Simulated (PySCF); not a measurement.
# Ac(NH2)3: one run

Ac(NH2)3 (singlet). PySCF 2.14.0, RKS CAM-B3LYP, Ac Stuttgart RSC 1997 with ECP60, N def2-SVP, H def2-SVP; non-relativistic Hamiltonian with scalar-relativistic core potentials where named; density fitting; no spin-orbit coupling. Purpose: singlet excitations, Tamm-Dancoff CAM-B3LYP.

```python
mol = gto.M(atom='''
Ac    -0.00000    -0.00000     0.00000
N      2.38215    -0.00002    -0.00000
H      3.01245    -0.80770    -0.00021
H      3.01246     0.80765     0.00021
N     -1.19106     2.06301     0.00000
H     -0.80673     3.01271    -0.00021
H     -2.20568     2.20504     0.00021
N     -1.19109    -2.06299    -0.00000
H     -2.20572    -2.20501    -0.00021
H     -0.80679    -3.01270     0.00021''',
    basis={'Ac': 'Stuttgart RSC 1997', 'N': 'def2-SVP', 'H': 'def2-SVP'},
    ecp={'Ac': 'Stuttgart RSC 1997'},
    charge=0, spin=0)
mf = dft.RKS(mol, xc='CAMB3LYP')
mf.grids.atom_grid = (50, 194)  # f atoms: unpruned, at least (60, 302)
mf = mf.density_fit()  # fitting sets: Ac AutoAux, N def2-universal-JKFIT, H def2-universal-JKFIT
mf.conv_tol = 1e-08; mf.max_cycle = 55
mf.kernel(dm0)  # dm0: converged density of the relaxed state
td = mf.TDA(); td.nstates = 8; td.kernel()
```

Run from Python with OMP_NUM_THREADS=4; the lines above give its settings. Where DIIS fails, smearing, a level shift and second-order steps follow.
It took 4.5 min on 4 threads of Arm Neoverse V1, on a shared host, from an already converged density.

(1) Where do the frontier levels lie, over both spins?

(2) What are the Mulliken charges and spins?

(3) Which singlet excitations follow (Tamm-Dancoff, 8 states)?

The geometry was relaxed with r2SCAN (Ac Stuttgart RSC 1997 with ECP60, N def2-SVP, H def2-SVP).

Results:

(1) HOMO -7.22 eV, LUMO -0.65 eV. 

(2) 
```json
{"atom": "Ac1", "charge (e)": "0.842", "spin (e)": "0.000"}
{"atom": "N2", "charge (e)": "-0.502", "spin (e)": "0.000"}
{"atom": "H3", "charge (e)": "0.111", "spin (e)": "0.000"}
{"atom": "H4", "charge (e)": "0.111", "spin (e)": "0.000"}
{"atom": "N5", "charge (e)": "-0.502", "spin (e)": "0.000"}
{"atom": "H6", "charge (e)": "0.111", "spin (e)": "0.000"}
{"atom": "H7", "charge (e)": "0.111", "spin (e)": "0.000"}
{"atom": "N8", "charge (e)": "-0.502", "spin (e)": "0.000"}
{"atom": "H9", "charge (e)": "0.111", "spin (e)": "0.000"}
{"atom": "H10", "charge (e)": "0.111", "spin (e)": "0.000"}
```

(3) 
```csv
state,eV,oscillator strength
1,3.76,0.1211
2,4.10,0.0000
3,4.10,0.0000
4,5.28,0.0531
5,5.35,0.0000
6,5.35,0.0000
7,5.66,0.0082
8,5.66,0.0082
```
